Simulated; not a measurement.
Someone proposes this structure and relaxes it. SOF2, start shape: T-shaped, trans F/O.

```xyz
4

S     -0.4026     0.0000     0.0201
O     -0.4026     0.0000     1.5502
F     -0.4026     0.0000    -1.5904
F      1.2079     0.0000     0.0201
```
Charge 0, spin multiplicity 1.

Problem. Where does a relaxation with PBE/def2-TZVP, restricted as run take it?

Solution. After 7 energy evaluations the energy has fallen by 10.8 kcal/mol and the intended bonds are there, in a shape that is T-shaped, trans F/O. The end point (Cs): first-order saddle, 439i cm⁻¹. The lowest imaginary mode moves mainly O2, S1, F3. The symmetry of the start probably held the run here.
Pushed off the saddle, the structure relaxes by a further 50.4 kcal/mol and now the bonds are those of the previous point, in a shape that is pyramidal, angles summing to 307° (now against before: F–S 1.63 against 1.63/1.81 Å; sorted bond angles differing by up to 71°). The end point (Cs): minimum.

Final geometry:
Bond lengths (Å): S1–O2 1.440, S1–F3 1.630, S1–F4 1.630; angles (°): O2–S1–F3 106.6, O2–S1–F4 106.6, F3–S1–F4 93.4.

Bonds are judged by distance (1.2 times the sum of covalent radii, 1.32 for bridging hydrogen, 1.5 where pieces are held stiffly; atoms across a flat four-ring of two O, N, S or halogen bridges, and doubly bridged s-block atoms, are not joined).

The first relaxation and Hessian took around 40 core-seconds (rough).
